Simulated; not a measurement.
Correlation energies from several functionals, in hartree. Species: Mc [Rn] 5f14 6d10 7s2 7p3; Rb [Kr] 5s1; Cr [Ar] 3d5 4s1; Xe3+ [Kr] 4d10 5s2 5p3. Calculated with a radial shooting solver on a logarithmic mesh with Libxc functionals: non-relativistic Kohn-Sham, exchange-only PBE, spin-polarised, spherical densities, point nucleus. Every spin shell is full or empty, so the densities are truly spherical. Functionals are evaluated on that one density, not self-consistently.

[
 {"functional": "PW92", "Mc": "-12.514", "Rb": "-3.3429", "Cr": "-1.9346", "Xe3+": "-5.0056"},
 {"functional": "PZ", "Mc": "-12.532", "Rb": "-3.3410", "Cr": "-1.9246", "Xe3+": "-5.0024"},
 {"functional": "Wigner", "Mc": "-6.1763", "Rb": "-1.9268", "Cr": "-1.1072", "Xe3+": "-2.6776"},
 {"functional": "PBEsol", "Mc": "-8.4569", "Rb": "-2.0530", "Cr": "-1.1332", "Xe3+": "-3.1514"},
 {"functional": "P86", "Mc": "-8.5126", "Rb": "-2.0476", "Cr": "-1.1147", "Xe3+": "-3.1606"},
 {"functional": "OP (B88)", "Mc": "-6.3034", "Rb": "-1.7190", "Cr": "-0.96557", "Xe3+": "-2.5465"},
 {"functional": "revTPSS", "Mc": "-7.6595", "Rb": "-1.8259", "Cr": "-0.99982", "Xe3+": "-2.8168"},
 {"functional": "SCAN", "Mc": "-7.6662", "Rb": "-1.7970", "Cr": "-0.99023", "Xe3+": "-2.7820"}
]

Timing: 4 timed runs behind this took 0.12 to 0.27 s of wall time each, on one thread (processor not recorded).
